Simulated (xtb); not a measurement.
Input for xtb:
```
$ xtb mol.xyz --gfn 2 --chrg -1 --json

# file mol.xyz
3

F     -0.00000000    -0.00000000    -1.14069843
H      0.00000000     0.00000000     0.00000000
F      0.00000000     0.00000000     1.14069843
```

Question: What does this run give for the total energy, partial charges in atom order, HOMO-LUMO gap?

Answer: 
```yaml
total_energy: -10.2033 Eh
partial_charges_in_atom_order: F1 -0.70, H2 0.40, F3 -0.70
HOMO-LUMO gap: 17.44 eV
```
